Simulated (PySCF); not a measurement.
Finite-field polarisability of Po⁺ (polonium, charge +1)

[Xe] 4f14 5d10 6s2 6p3, high-spin 4S determinant. Computed with PySCF 2.14 in aug-cc-pVDZ-PP with ECP60MDF (5s4p3d, 32 functions), with scalar relativity through the core potential. Frozen: 5s2 5p6 5d10. Energy changes in a uniform field (μhartree):

```
axis  F (au)        HF       MP2      CCSD   CCSD(T)
   x  0.0028   -99.795   -99.302   -99.236   -99.308
   x  0.0056  -399.267  -397.300  -397.037  -397.326
```

**Question.** Derive α along x at CCSD(T) from the two fields.

**Answer.** With ΔE = −αF²/2 − γF⁴/24, α = −(16 ΔE(F) − ΔE(2F))/(6F²) = 25.33 bohr³.

**Question.** And the mean polarisability at each level?

**Answer.** HF 25.46, MP2 25.33, CCSD 25.31, CCSD(T) 25.33 bohr³.

Spin-orbit coupling is strong in this species (close to jj coupling), so the high-spin LS determinant is a model state, not a physical level.

A double-zeta set is small for polarisabilities.
